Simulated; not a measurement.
Valence configurations of At+. Calculated with a radial shooting solver on a logarithmic mesh with Libxc functionals: scalar-relativistic Kohn-Sham, SCAN, spin-unpolarised, spherical densities, finite nucleus; meta-GGA in the generalised Kohn-Sham scheme; Fermi nuclear charge, rms radius 5.5391 fm. Energies are relative to [Hg] 6p4; eigenvalues in eV.

| valence | E (eV) | e(4f) | e(5d) | e(6p) | e(6s) |
|---|---|---|---|---|---|
| [Hg] 6p4 | 0.000 | -205.52 | -49.419 | -14.728 | -28.347 |
| [Xe] 4f13 5d10 6s2 6p5 | 200.94 | -227.43 | -56.525 | -16.219 | -30.928 |
| [Xe] 4f12 5d10 6s2 6p6 | 422.58 | -249.90 | -63.797 | -17.668 | -33.447 |
| [Xe] 4f14 5d9 6s2 6p5 | 36.388 | -212.44 | -54.221 | -16.087 | -30.704 |
| [Xe] 4f14 5d8 6s2 6p6 | 76.229 | -219.39 | -58.970 | -17.375 | -32.950 |
| [Xe] 4f14 5d10 6s1 6p5 | 13.844 | -207.29 | -51.077 | -15.441 | -29.472 |
| [Xe] 4f14 5d10 6s1.5 6p4.5 | 6.870 | -206.41 | -50.261 | -15.083 | -28.933 |
| [Xe] 4f13 5d10 6s1 6p6 | 215.84 | -229.16 | -58.142 | -16.900 | -31.959 |
| [Xe] 4f14 5d10 6p6 | 27.996 | -209.01 | -52.650 | -16.143 | - |
| [Xe] 4f13.5 5d10 6s2 6p4.5 | 97.923 | -216.40 | -52.950 | -15.481 | -29.647 |

NIST lists [Hg] 6p4 as the ground configuration; this level of theory agrees among the configurations tried. The energies are those of spherical spin-averaged densities, not of single terms.

Cost: 10 timed runs behind this took 0.13 to 0.15 s of wall time each (median 0.15 s), on one thread of Arm Neoverse V2. The hosts were shared with other jobs.
